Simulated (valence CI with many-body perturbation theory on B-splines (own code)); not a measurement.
## Forbidden lines of Db⁵⁵⁺

Calculated by relativistic CI+MBPT: four valence electrons over a frozen Dirac-Fock core [Kr] 4d10, radial functions for each j: 7 s, 7 p, 7 d, 7 f, 4 g, 2 h, with the one-electron correlation potential Σ1, the two-electron term Σ2, the three-electron term Σ3, Breit, model QED; selected CI, second order for the rest, scaled by the run's own slope (own B-spline code, finite nucleus).

No measured spectrum was set against this ion. As an estimate, large intervals hold to a few tenths of a per cent, small ones and those within an open d or f shell to about a per cent. The list stops below the first excitations out of the core. The start configuration was taken from a lighter ion of the sequence.

Lines 51 to 100 of 120 in falling wavelength, among levels below 304.67 eV, chosen from the decays that carry over 1 % of a level's rate. Wavelengths and rates use the calculated energies. S is in atomic units (e²a₀⁴ for E2 and M2, e²a₀⁶ for E3), for M1 in squared Bohr magnetons. Weak lines are less certain than strong ones. Lines between different terms over intervals too small for the method are left out, as are lines whose strength nearly cancels.

Levels are named by their leading jj configuration (3d3/2^4 stands for four electrons in 3d with j = 3/2), which in mixed levels can hold well under half, so a name can repeat and another be missing. Letters in brackets count levels of one name in rising energy.

| λ vac (Å) | Upper | Lower | Type | A (s⁻¹) | S (a.u.) |
| --- | --- | --- | --- | --- | --- |
| 470.9 | (4f5/2^2 4f7/2^2) J=7 [a] | (4f5/2^3 4f7/2) J=7 | M1 | 1.23e+05 | 7.12e+00 |
| 461.2 | (4f5/2^2 4f7/2^2) J=3 [a] | (4f5/2^3 4f7/2) J=2 [b] | M1 | 2.51e+04 | 6.40e-01 |
| 460.8 | (4f5/2^3 4f7/2) J=3 [a] | (4f5/2^4) J=2 | M1 | 1.06e+04 | 2.70e-01 |
| 460.2 | (4f5/2^3 4f7/2) J=5 [c] | (4f5/2^3 4f7/2) J=5 [a] | M1 | 2.71e+03 | 1.08e-01 |
| 456.0 | (4f5/2^2 4f7/2^2) J=8 [a] | (4f5/2^3 4f7/2) J=8 | M1 | 1.95e+05 | 1.17e+01 |
| 454.8 | (4f5/2^2 4f7/2^2) J=7 [a] | (4f5/2^3 4f7/2) J=6 [a] | M1 | 1.94e+05 | 1.01e+01 |
| 453.6 | (4f5/2^2 4f7/2^2) J=4 [b] | (4f5/2^3 4f7/2) J=5 [b] | M1 | 2.30e+04 | 7.15e-01 |
| 452.8 | (4f5/2^3 4f7/2) J=2 [a] | (4f5/2^4) J=2 | M1 | 1.43e+05 | 2.47e+00 |
| 445.9 | (4f5/2^2 4f7/2^2) J=8 [a] | (4f5/2^3 4f7/2) J=7 | M1 | 9.10e+04 | 5.08e+00 |
| 441.6 | (4f5/2^2 4f7/2^2) J=2 [a] | (4f5/2^3 4f7/2) J=3 [b] | M1 | 1.03e+05 | 1.64e+00 |
| 439.7 | (4f5/2^2 4f7/2^2) J=1 [a] | (4f5/2^3 4f7/2) J=2 [b] | M1 | 1.61e+05 | 1.52e+00 |
| 438.3 | (4f5/2^3 4f7/2) J=3 [b] | (4f5/2^4) J=2 | M1 | 3.19e+05 | 6.97e+00 |
| 437.2 | (4f5/2^2 4f7/2^2) J=4 [a] | (4f5/2^3 4f7/2) J=3 [a] | M1 | 1.37e+05 | 3.82e+00 |
| 434.7 | (4f5/2^2 4f7/2^2) J=5 [b] | (4f5/2^3 4f7/2) J=5 [b] | M1 | 1.21e+05 | 4.05e+00 |
| 434.4 | (4f5/2^2 4f7/2^2) J=3 [a] | (4f5/2^3 4f7/2) J=3 [b] | M1 | 1.48e+04 | 3.15e-01 |
| 434.0 | (4f5/2^2 4f7/2^2) J=2 [b] | (4f5/2^3 4f7/2) J=2 [b] | M1 | 2.50e+05 | 3.78e+00 |
| 433.4 | (4f5/2^2 4f7/2^2) J=6 [b] | (4f5/2^3 4f7/2) J=5 [b] | M1 | 8.17e+04 | 3.21e+00 |
| 421.0 | (4f5/2^2 4f7/2^2) J=3 [a] | (4f5/2^3 4f7/2) J=2 [a] | M1 | 2.59e+05 | 5.01e+00 |
| 420.9 | (4f5/2^2 4f7/2^2) J=2 [a] | (4f5/2^3 4f7/2) J=3 [a] | M1 | 9.08e+04 | 1.25e+00 |
| 420.5 | (4f5/2^2 4f7/2^2) J=4 [c] | (4f5/2^3 4f7/2) J=5 [b] | M1 | 7.12e+03 | 1.77e-01 |
| 414.3 | (4f5/2^2 4f7/2^2) J=3 [a] | (4f5/2^3 4f7/2) J=3 [a] | M1 | 1.37e+05 | 2.53e+00 |
| 414.3 | (4f5/2^2 4f7/2^2) J=5 [a] | (4f5/2^3 4f7/2) J=6 [a] | M1 | 1.64e+04 | 4.75e-01 |
| 414.1 | (4f5/2^2 4f7/2^2) J=6 [a] | (4f5/2^3 4f7/2) J=5 [a] | M1 | 5.53e+05 | 1.89e+01 |
| 414.0 | (4f5/2^3 4f7/2) J=2 [b] | (4f5/2^4) J=2 | M1 | 5.21e+04 | 6.85e-01 |
| 412.3 | (4f5/2^3 4f7/2) J=4 [a] | (4f5/2^4) J=4 | M1 | 2.59e+05 | 6.06e+00 |
| 410.1 | (4f5/2^2 4f7/2^2) J=2 [b] | (4f5/2^3 4f7/2) J=3 [b] | M1 | 3.75e+04 | 4.80e-01 |
| 398.2 | (4f5/2^2 4f7/2^2) J=2 [b] | (4f5/2^3 4f7/2) J=2 [a] | M1 | 1.18e+05 | 1.38e+00 |
| 396.1 | (4f5/2^2 4f7/2^2) J=2 [a] | (4f5/2^3 4f7/2) J=1 [a] | M1 | 2.97e+05 | 3.42e+00 |
| 395.9 | (4f5/2^2 4f7/2^2) J=2 [c] | (4f5/2^3 4f7/2) J=2 [b] | M1 | 3.19e+04 | 3.67e-01 |
| 393.6 | (4f5/2^2 4f7/2^2) J=9 | (4f5/2^3 4f7/2) J=8 | M1 | 2.09e+05 | 8.99e+00 |
| 392.9 | (4f5/2^2 4f7/2^2) J=4 [b] | (4f5/2^3 4f7/2) J=3 [b] | M1 | 1.13e+05 | 2.29e+00 |
| 388.9 | (4f5/2^2 4f7/2^2) J=4 [a] | (4f5/2^3 4f7/2) J=4 [a] | M1 | 3.56e+05 | 6.99e+00 |
| 385.7 | (4f5/2^2 4f7/2^2) J=8 [b] | (4f5/2^3 4f7/2) J=8 | M1 | 1.10e+03 | 3.99e-02 |
| 385.0 | (4f5/2^2 4f7/2^2) J=5 [a] | (4f5/2^3 4f7/2) J=4 [a] | M1 | 2.88e+05 | 6.71e+00 |
| 381.2 | (4f5/2^2 4f7/2^2) J=3 [b] | (4f5/2^3 4f7/2) J=2 [b] | M1 | 4.35e+04 | 6.26e-01 |
| 378.4 | (4f5/2^2 4f7/2^2) J=8 [b] | (4f5/2^3 4f7/2) J=7 | M1 | 1.01e+05 | 3.46e+00 |
| 376.4 | (4f5/2^2 4f7/2^2) J=4 [b] | (4f5/2^3 4f7/2) J=3 [a] | M1 | 7.79e+04 | 1.39e+00 |
| 376.0 | (4f5/2^2 4f7/2^2) J=2 [c] | (4f5/2^3 4f7/2) J=3 [b] | M1 | 9.08e+04 | 8.94e-01 |
| 374.8 | (4f5/2^2 4f7/2^2) J=1 [a] | (4f5/2^3 4f7/2) J=1 [a] | M1 | 1.66e+05 | 9.70e-01 |
| 370.7 | (4f5/2^2 4f7/2^2) J=3 [a] | (4f5/2^3 4f7/2) J=4 [a] | M1 | 1.89e+04 | 2.50e-01 |
| 369.1 | (4f5/2^3 4f7/2) J=3 [a] | (4f5/2^4) J=4 | M1 | 9.56e+04 | 1.25e+00 |
| 367.8 | (4f5/2^2 4f7/2^2) J=4 [c] | (4f5/2^3 4f7/2) J=3 [b] | M1 | 3.53e+05 | 5.86e+00 |
| 365.9 | (4f5/2^2 4f7/2^2) J=2 [c] | (4f5/2^3 4f7/2) J=2 [a] | M1 | 1.40e+05 | 1.27e+00 |
| 362.7 | (4f5/2^2 4f7/2^2) J=3 [b] | (4f5/2^3 4f7/2) J=3 [b] | M1 | 3.73e+04 | 4.62e-01 |
| 360.8 | (4f5/2^2 4f7/2^2) J=2 [c] | (4f5/2^3 4f7/2) J=3 [a] | M1 | 1.36e+05 | 1.18e+00 |
| 359.1 | (4f5/2^2 4f7/2^2) J=6 [b] | (4f5/2^3 4f7/2) J=7 | M1 | 5.12e+03 | 1.14e-01 |
| 354.5 | (4f5/2^3 4f7/2) J=3 [b] | (4f5/2^4) J=4 | M1 | 1.68e+04 | 1.94e-01 |
| 353.3 | (4f5/2^2 4f7/2^2) J=4 [c] | (4f5/2^3 4f7/2) J=3 [a] | M1 | 2.31e+04 | 3.41e-01 |
| 353.3 | (4f5/2^2 4f7/2^2) J=3 [b] | (4f5/2^3 4f7/2) J=2 [a] | M1 | 4.61e+04 | 5.28e-01 |
| 350.5 | (4f5/2^2 4f7/2^2) J=5 [b] | (4f5/2^3 4f7/2) J=6 [a] | M1 | 8.06e+04 | 1.42e+00 |

Timing: the run behind this took 2.3 min of wall time on one thread of Intel Xeon at 2.3 GHz. The host was shared, so the time is rough.
